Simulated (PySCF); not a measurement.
C5H8N2Si2.
Cartesian coordinates in Å at the GFN2-xTB level; atoms count from 1:
```xyz
17
C5H8N2Si2 angstrom
C      3.745   -1.456   -2.290
C      2.902   -0.855   -1.672
C      1.946   -0.183   -0.980
C      1.099    0.443   -0.374
Si    -0.264    1.253    0.593
N     -0.301    0.889    2.274
C      0.220    0.021    3.003
Si    -2.325    0.683   -0.264
N     -2.103   -0.785   -1.140
H      4.483   -1.976   -2.823
H      0.070    2.682    0.622
H      0.938   -0.731    2.663
H     -0.036   -0.013    4.060
H     -3.379    0.360    0.700
H     -2.828    1.804   -1.085
H     -2.894   -1.216   -1.591
H     -1.280   -0.906   -1.708
```

Computed at PBE0/pcSseg-1 (PySCF, non-relativistic), with Q(14N) = 0.02044 b: N6, 14N (I = 1): χzz = -4.813 MHz, η = 0.760; N9, 14N (I = 1): χzz = -4.604 MHz, η = 0.263.

**Question.** Where would the pure quadrupole (NQR) lines of 14N at N6 fall for the rigid, isolated species?

**Answer.** From ν± = (3/4)|χ|(1 ± η/3) and ν0 = |χ|η/2: ν+ 4.524 MHz, ν− 2.694 MHz, ν0 1.830 MHz (C=N nitrogen).

**Question.** Find the zero-field quadrupole resonance frequencies of 14N at N9.

**Answer.** From ν± = (3/4)|χ|(1 ± η/3) and ν0 = |χ|η/2: ν+ 3.755 MHz, ν− 3.150 MHz, ν0 0.605 MHz (silicon-bound nitrogen).

In a crystal, neighbours and librations shift these lines. GFN2-xTB bond lengths can be off by several hundredths of an ångström, more for odd bonds, and the gradients follow them. The basis is small and wasn't made for field gradients, so the couplings can be 20 % off.

The run behind these numbers computed NMR shieldings as well. Hardware: one thread of an Arm Neoverse V1, shared host with 32 logical CPUs at a one-minute load of 22. Cost: 67 s, 0.93 GiB resident at most.

One conformer stands for the species.
